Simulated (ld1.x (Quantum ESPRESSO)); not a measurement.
## Fr: RRKJ pseudisation with PBE, fully relativistic reference atom.

The input file (ld1.x (Quantum ESPRESSO) 7.5):

```
&input
   title='Fr', zed=87., rel=2, dft='PBE', iswitch=3,
   config='[Rn] 6d0 7s0.5 7p0.5', rel_dist='average',
   nld=5, rlderiv=4.55, eminld=-3.0, emaxld=5.0, deld=0.02
 /
 &inputp
   pseudotype=2, tm=.false., lloc=0,
   nlcc=.true.,
   file_pseudopw='Fr.UPF', file_wfcaegen='ae.wfc', file_wfcncgen='nc.wfc', file_beta='beta', file_chi='chi'
 /
3
6P  2  1   6.00   0.00  3.75  3.75  0.0
6D  3  2   0.00   0.00  4.20  4.20  0.0
7S  1  0   0.50   0.00  3.30  3.30  0.0
 &test
   configts(1)='6p6 6d0 7s0.5 7p0.5'
 /
```

Command:

```bash
ld1.x < Fr.in > Fr.out
```

Output (shortened: banner, matrices, multipoles, cross overlaps and the repeated all-electron block are left out):

```
Program LD1 v.7.5
 classical turning point too close to mesh           7           1           1
 classical turning point too close to mesh           7           1          -2
     --------------------------- All-electron run ----------------------------

     Fr
     dirac relativistic calculation

     atomic number is 87.00
     dft =PBE   lsd =0 sic =0 latt =0  beta=0.20 tr2=1.0E-14
     Exchange-correlation= PBE
                           (   1   4   3   4   0   0   0)
     mesh =1287 r(mesh) = 100.39294 a.u. xmin = -7.00 dx = 0.01250
     1 Ry =  13.60569312 eV, c = 137.03599908

     n l j   nl                  e(Ry)          e(Ha)          e(eV)
     Spin orbit split results
     1 0 0.5 1S 1( 2.00)     -7438.9593     -3719.4797   -101212.1977
     2 0 0.5 2S 1( 2.00)     -1359.4730      -679.7365    -18496.5728
     2 1 0.5 2P 1( 2.00)     -1308.1472      -654.0736    -17798.2500
     2 1 1.5 2P 1( 4.00)     -1094.2486      -547.1243    -14888.0108
     3 0 0.5 3S 1( 2.00)      -335.2996      -167.6498     -4561.9828
     3 1 0.5 3P 1( 2.00)      -312.0874      -156.0437     -4246.1661
     3 1 1.5 3P 1( 4.00)      -263.5493      -131.7747     -3585.7714
     4 0 0.5 4S 1( 2.00)       -81.1412       -40.5706     -1103.9821
     4 1 0.5 4P 1( 2.00)       -70.8839       -35.4419      -964.4243
     4 1 1.5 4P 1( 4.00)       -58.6055       -29.3028      -797.3687
     3 2 1.5 3D 1( 4.00)      -226.1770      -113.0885     -3077.2942
     3 2 2.5 3D 1( 6.00)      -216.0678      -108.0339     -2939.7523
     5 0 0.5 5S 1( 2.00)       -16.2793        -8.1397      -221.4917
     5 1 0.5 5P 1( 2.00)       -12.5190        -6.2595      -170.3302
     5 1 1.5 5P 1( 4.00)        -9.8898        -4.9449      -134.5571
     4 2 1.5 4D 1( 4.00)       -42.0934       -21.0467      -572.7096
     4 2 2.5 4D 1( 6.00)       -39.8101       -19.9051      -541.6446
     6 0 0.5 6S 1( 2.00)        -2.1315        -1.0657       -29.0005
     5 2 1.5 5D 1( 4.00)        -4.4794        -2.2397       -60.9456
     5 2 2.5 5D 1( 6.00)        -4.1147        -2.0574       -55.9836
     4 3 2.5 4F 1( 6.00)       -18.2266        -9.1133      -247.9859
     4 3 3.5 4F 1( 8.00)       -17.6667        -8.8334      -240.3679
     6 1 0.5 6P 1( 2.00)        -1.1972        -0.5986       -16.2890
     6 1 1.5 6P 1( 4.00)        -0.8614        -0.4307       -11.7199
     6 2 1.5 6D 1( 0.00)        -0.0505        -0.0253        -0.6871
     6 2 2.5 6D 1( 0.00)        -0.0441        -0.0220        -0.5999
     7 0 0.5 7S 1( 0.50)        -0.1890        -0.0945        -2.5709
     7 1 0.5 7P 1( 0.17)        -0.0824        -0.0412        -1.1206
     7 1 1.5 7P 1( 0.33)        -0.0672        -0.0336        -0.9137
     Averaged results
     1 0     1S 1( 2.00)     -7438.9593     -3719.4797   -101212.1977
     2 0     2S 1( 2.00)     -1359.4730      -679.7365    -18496.5728
     2 1     2P 1( 6.00)     -1165.5482      -582.7741    -15858.0906
     3 0     3S 1( 2.00)      -335.2996      -167.6498     -4561.9828
     3 1     3P 1( 6.00)      -279.7287      -139.8644     -3805.9030
     4 0     4S 1( 2.00)       -81.1412       -40.5706     -1103.9821
     4 1     4P 1( 6.00)       -62.6983       -31.3492      -853.0539
     3 2     3D 1(10.00)      -220.1115      -110.0557     -2994.7691
     5 0     5S 1( 2.00)       -16.2793        -8.1397      -221.4917
     5 1     5P 1( 6.00)       -10.7662        -5.3831      -146.4815
     4 2     4D 1(10.00)       -40.7234       -20.3617      -554.0706
     6 0     6S 1( 2.00)        -2.1315        -1.0657       -29.0005
     5 2     5D 1(10.00)        -4.2606        -2.1303       -57.9684
     4 3     4F 1(14.00)       -17.9067        -8.9533      -243.6327
     6 1     6P 1( 6.00)        -0.9733        -0.4867       -13.2429
     6 2     6D 1( 0.00)        -0.0467        -0.0233        -0.6348
     7 0     7S 1( 0.50)        -0.1890        -0.0945        -2.5709
     7 1     7P 1( 0.50)        -0.0722        -0.0361        -0.9827

     final scf error:  3.0E-15 reached in  26 iterations

     Etot =  -48657.465127 Ry,  -24328.732564 Ha, -662018.538665 eV

     Ekin =   58061.589886 Ry,   29030.794943 Ha,  789968.174225 eV
     Encl = -124291.453035 Ry,  -62145.726518 Ha,-1691071.367806 eV
     Eh   =   18438.388796 Ry,    9219.194398 Ha,  250867.059645 eV
     Exc  =    -865.990775 Ry,    -432.995387 Ha,  -11782.404729 eV

     normalization and overlap integrals

     s(1S/1S) =  1.000000  <r> =   0.0148  <r2> =    0.0003  r(max) =   0.0090
     s(2S/2S) =  1.000000  <r> =   0.0614  <r2> =    0.0045  r(max) =   0.0528
     s(2P/2P) =  1.000000  <r> =   0.0501  <r2> =    0.0032  r(max) =   0.0386
     s(2P/2P) =  1.000000  <r> =   0.0597  <r2> =    0.0043  r(max) =   0.0466
     s(3S/3S) =  1.000000  <r> =   0.1598  <r2> =    0.0294  r(max) =   0.1491
     s(3P/3P) =  1.000000  <r> =   0.1506  <r2> =    0.0265  r(max) =   0.1383
     s(3P/3P) =  1.000000  <r> =   0.1679  <r2> =    0.0328  r(max) =   0.1548
     s(4S/4S) =  1.000000  <r> =   0.3499  <r2> =    0.1383  r(max) =   0.3317
     s(4P/4P) =  1.000000  <r> =   0.3495  <r2> =    0.1392  r(max) =   0.3276
     s(4P/4P) =  1.000000  <r> =   0.3849  <r2> =    0.1684  r(max) =   0.3621
     s(3D/3D) =  1.000000  <r> =   0.1453  <r2> =    0.0248  r(max) =   0.1205
     s(3D/3D) =  1.000000  <r> =   0.1505  <r2> =    0.0264  r(max) =   0.1236
     s(5S/5S) =  1.000000  <r> =   0.7505  <r2> =    0.6301  r(max) =   0.7023
     s(5P/5P) =  1.000000  <r> =   0.7893  <r2> =    0.7004  r(max) =   0.7291
     s(5P/5P) =  1.000000  <r> =   0.8719  <r2> =    0.8545  r(max) =   0.8058
     s(4D/4D) =  1.000000  <r> =   0.3850  <r2> =    0.1710  r(max) =   0.3531
     s(4D/4D) =  1.000000  <r> =   0.3960  <r2> =    0.1807  r(max) =   0.3621
     s(6S/6S) =  1.000000  <r> =   1.7659  <r2> =    3.4977  r(max) =   1.5826
     s(5D/5D) =  1.000000  <r> =   1.0167  <r2> =    1.1806  r(max) =   0.8906
     s(5D/5D) =  1.000000  <r> =   1.0496  <r2> =    1.2587  r(max) =   0.9246
     s(4F/4F) =  1.000000  <r> =   0.3945  <r2> =    0.1839  r(max) =   0.3116
     s(4F/4F) =  1.000000  <r> =   0.4002  <r2> =    0.1892  r(max) =   0.3156
     s(6P/6P) =  1.000000  <r> =   2.0520  <r2> =    4.7693  r(max) =   1.7711
     s(6P/6P) =  1.000000  <r> =   2.3430  <r2> =    6.2375  r(max) =   2.0069
     s(6D/6D) =  1.000000  <r> =   6.2856  <r2> =   50.0992  r(max) =   3.7965
     s(6D/6D) =  1.000000  <r> =   6.8221  <r2> =   58.5937  r(max) =   4.3021
     s(7S/7S) =  1.000000  <r> =   5.4621  <r2> =   34.0799  r(max) =   4.5226
     s(7P/7P) =  1.000000  <r> =   7.6860  <r2> =   67.5372  r(max) =   6.4986
     s(7P/7P) =  1.000000  <r> =   8.5946  <r2> =   83.9648  r(max) =   7.2724

     ------------------------ End of All-electron run ------------------------

     --------------------- Generating NC pseudopotential ---------------------

      Generating local pot.: lloc=0, matching radius rcloc =   3.3000

      Computing core charge for nlcc:

       r > 1.56 : true rho core
       r < 1.56 : rho core = a sin(br)/r    a=   6.89  b=   1.68

      Integrated core pseudo-charge :   9.51

     Fully relativistic calculation: |psi|^2

     Wfc 6P LC norm =  0.99986009 SC norm =  0.00013990 missing  0.00000001

     Wfc 6P LC norm =  0.99989342 SC norm =  0.00010648 missing  0.00000010

     Wfc 6D LC norm =  0.99998465 SC norm =  0.00001512 missing  0.00000023

     Wfc 6D LC norm =  0.99998750 SC norm =  0.00001061 missing  0.00000189

      Wfc   6P  rcut= 3.797  Estimated cut-off energy=       12.99 Ry
      This function has    0 nodes for 0 < r <    3.797

      Wfc   6P  rcut= 3.797  Estimated cut-off energy=       12.81 Ry
      This function has    0 nodes for 0 < r <    3.797

      Wfc   6D  rcut= 4.196  Estimated cut-off energy=       13.07 Ry
      This function has    0 nodes for 0 < r <    4.196

      Wfc   6D  rcut= 4.196  Estimated cut-off energy=       13.03 Ry
      This function has    0 nodes for 0 < r <    4.196

     ------------------- End of pseudopotential generation -------------------

 classical turning point too close to mesh           7           1           1
 classical turning point too close to mesh           7           1          -2
     Computing logarithmic derivative in   4.55107
     Message from routine compute phi:
     negative determinant

      ld=  -0.075639 f2ae -0.053525 faenor  0.458969
     Message from routine compute phi:
     negative determinant

      ld=  -0.043614 f2ae  0.025927 faenor  0.469311
     Message from routine compute phi:
     negative determinant

      ld=  -0.048754 f2ae  0.020627 faenor  0.481255
     Computing logarithmic derivative in   4.55107
     Computing the partial wave expansion
       no projector for channel:   0
     R is outside the sphere for l=    1 j= 0.50
     R is outside the sphere for l=    1 j= 1.50
     R is outside the sphere for l=    2 j= 1.50
     R is outside the sphere for l=    2 j= 2.50

     ---------------------- Testing the pseudopotential ----------------------

     Fr
     dirac relativistic calculation

     atomic number is 87.00   valence charge is  7.00
     dft =PBE   lsd =0 sic =0 latt =0  beta=0.20 tr2=1.0E-14
     mesh =1287 r(mesh) = 100.39294 xmin = -7.00 dx = 0.01250

     n l  j  nl             e AE (Ry)       e PS (Ry)    De AE-PS (Ry)
     2 1 0.5 6P   1( 2.00)       -1.19722       -1.19722        0.00000
     2 1 1.5 6P   1( 4.00)       -0.86140       -0.86140        0.00000
     3 2 1.5 6D   1( 0.00)       -0.05050       -0.05050       -0.00000
     3 2 2.5 6D   1( 0.00)       -0.04409       -0.04409        0.00000
     1 0 0.5 7S   1( 0.50)       -0.18896       -0.18896        0.00000
     3 1 0.5 7P   1( 0.17)       -0.08236       -0.07406       -0.00831  !
     3 1 1.5 7P   1( 0.33)       -0.06716       -0.06421       -0.00295

     eps = 4.2E-15  iter =  8

     Etot =  -48657.465127 Ry,  -24328.732564 Ha, -662018.538665 eV
     Etotps =   -32.546822 Ry,     -16.273411 Ha,    -442.822069 eV

     Ekin =       7.053661 Ry,       3.526831 Ha,      95.969952 eV
     Encl =     -25.228242 Ry,     -12.614121 Ha,    -343.247713 eV
     Ehrt =      16.773330 Ry,       8.386665 Ha,     228.212777 eV
     Ecxc =     -16.129698 Ry,      -8.064849 Ha,    -219.455719 eV
     (Ecc =     -10.455131 Ry,      -5.227565 Ha,    -142.249299 eV)
     Epseu=     -15.015873 Ry,      -7.507937 Ha,    -204.301366 eV

     ---------------------- End of pseudopotential test ----------------------
```

ld1.x takes every shell without a wave as core, so the model core holds the 7p electrons as well and exchange and correlation see them twice. This cancels in the reference configuration, but the file is broken for other ones, and its errors say nothing about a proper core correction.

Generation and configuration tests took about 2 s on one core of a shared server CPU.
